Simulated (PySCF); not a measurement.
[Ir(CO)6]3+: computed shieldings and shifts

[Ir(CO)6]3+, [C6IrO6]3+, point group Oh.

Cartesian coordinates in Å; atom numbers follow the order of the lines, from 1:
```xyz
13

Ir    0.003   -0.003    0.002
C    -0.019   -0.016    2.057
O    -0.031   -0.023    3.169
C     0.023    0.008   -2.053
O     0.031    0.014   -3.165
C     2.059    0.000    0.022
O     3.171    0.002    0.033
C    -2.052   -0.007   -0.018
O    -3.164   -0.009   -0.027
C    -0.001    2.051    0.011
O    -0.002    3.163    0.017
C     0.006   -2.060   -0.009
O     0.006   -3.172   -0.016
```

Total charge +3.

GIAO calculations in PySCF 2.14.0 with density-fitted response routines on the PBE0-D3(BJ)/def2-SVP structure: isolated species, scalar relativity only through the core potential, equivalent atoms averaged; basis pcSseg-1 (def2-TZVP on Ir).

Question: Give the isotropic shieldings (ppm) with B3LYP, PBE0.

Answer: 
```
              atoms             environment   B3LYP    PBE0
O3/O5/O7/O9/O11/O13      oxygen bonded to C  -147.8  -145.7
C2/C4/C6/C8/C10/C12  carbon bonded to Ir, O    12.2    16.2
 HOMO–LUMO gap (eV)                       –    8.35    8.90
```

Question: And the chemical shifts, against references computed in the same way?

Answer: 
```json
{"atoms": "O3/O5/O7/O9/O11/O13", "nucleus, reference": "17O, H2O", "B3LYP": "481.8", "PBE0": "480.3"}
{"atoms": "C2/C4/C6/C8/C10/C12", "nucleus, reference": "13C, TMS", "B3LYP": "167.0", "PBE0": "168.2"}
```

Question: Which part of the shielding of O3/O5/O7/O9/O11/O13 depends on the functional?

Answer: Diamagnetic: B3LYP 394, PBE0 393 ppm; paramagnetic: B3LYP -542, PBE0 -539 ppm.

The ion is multiply charged and has no counter-ions or solvent here.

Ir is described by an effective core potential, so it has no shielding of its own here; spin–orbit effects on the atoms bonded to it, which can be large, are absent, and the values of these neighbours are rough. Unscaled 17O shifts of doubly bonded oxygen tend to come out too high, by tens of ppm or more. Experimental scales use liquid or dissolved standards, which lie at an offset from isolated H2O (liquid H2O: subtract about 36 ppm).

Wall-clock times with 13 atoms in the input: B3LYP/pcSseg-1 Ir:def2-TZVP NMR shielding, 1.9 min; PBE0/pcSseg-1 Ir:def2-TZVP NMR shielding, 2.8 min. They ran on one thread of AMD EPYC. The times give a sense of scale, and aren't a controlled comparison. The hosts were shared with other jobs, which can slow a run.
